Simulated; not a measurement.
Input (r2SCAN0/def2-TZVPD):

Input:
```yaml
crystal:
  periodic: [false, false, false]
  atoms:
    - {symbol: Al, position_ang: [-0.00000000, -0.00000000, -0.11592333]}
    - {symbol: H, position_ang: [0.00000000, 0.00000000, 1.50700331]}
basis:
  gaussian:
    orbitals: def2-TZVPD
hamiltonian:
  xc: {name: r2SCAN0}
total_charge: 1
magnetization: {spin_polarized: true, initial_magnetization: 1}
output: {forces: true}
```

Output:

```
WARN dft: RAYON_NUM_THREADS=1 ignored (pool sized by the plan → 1); use --threads N
Functional definition: r2SCAN0
integrals: 0.01 GiB planned
345 factors; their error is unknown
mean field: 0.13 GiB planned
mean field evaluation 1: about -6601.7172 eV, gradient 9.2e0 eV
mean field evaluation 2: about -6602.4237 eV, gradient 4.8e0 eV
mean field evaluation 4: about -6602.6626 eV, gradient 3.4e-1 eV
mean field evaluation 8: about -6602.6757 eV, gradient 5.9e-3 eV
mean field -6602.67569597 eV, -242.6438563726 hartree, gradient 1.5e-5 eV, S^2 0.766455; 0 other end points of the search recorded, 0 dependent functions left out
the calculation of the forces begins
reference -6602.67570541 eV, -242.6438567195 hartree; 7, 6 occupied and 45, 46 virtual orbitals, 345 factors
Total energy: -6602.67570541 eV, -242.6438567195 hartree
Atom 0 at    -0.000000    -0.000000    -0.115923 Å, force     0.000000    -0.000000     0.137278 eV/Å
Atom 1 at     0.000000     0.000000     1.507003 Å, force    -0.000000     0.000000    -0.137278 eV/Å
Dipole moment:    -0.000000    -0.000000    -0.144234 e Å
```
